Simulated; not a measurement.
input.yaml

```yaml
crystal:
  periodic: [false, false, false]
  atoms:
    - { symbol: Sn, position_ang: [-0.104135, -0.160199, -0.022823] }
    - { symbol: H, position_ang: [-0.054485, -0.079858, 1.712272] }
    - { symbol: O, position_ang: [1.767667, -0.113836, -0.776029] }
    - { symbol: H, position_ang: [2.135372, -1.018015, -0.813669] }
    - { symbol: H, position_ang: [-0.848992, 1.257456, -0.655524] }
    - { symbol: H, position_ang: [-0.874927, -1.610975, -0.594181] }
    - { symbol: P, position_ang: [1.681206, 2.65326, 1.519931] }
    - { symbol: H, position_ang: [2.802464, 1.752468, 1.636461] }
    - { symbol: H, position_ang: [1.611059, 2.451175, 0.095083] }
    - { symbol: H, position_ang: [0.75217, 1.602123, 1.79808] }
basis:
  gaussian: { orbitals: def2-SVP }
hamiltonian:
  xc: pbe
relax:
  f_tol: 0.03
  max_steps: 50
```

Launched with:

```bash
$ dft run input.yaml --threads 2 --pin off --max-ram 3072MiB --backend cpu --events-out ev --progress --plain --runs-dir out
```

Hardware: 2 threads of Arm Neoverse V1 (shared host).

Q: Roughly how long does this run take, and how much memory?

A: 53 s, with a peak of 0.14 GiB, for 31 ionic steps.
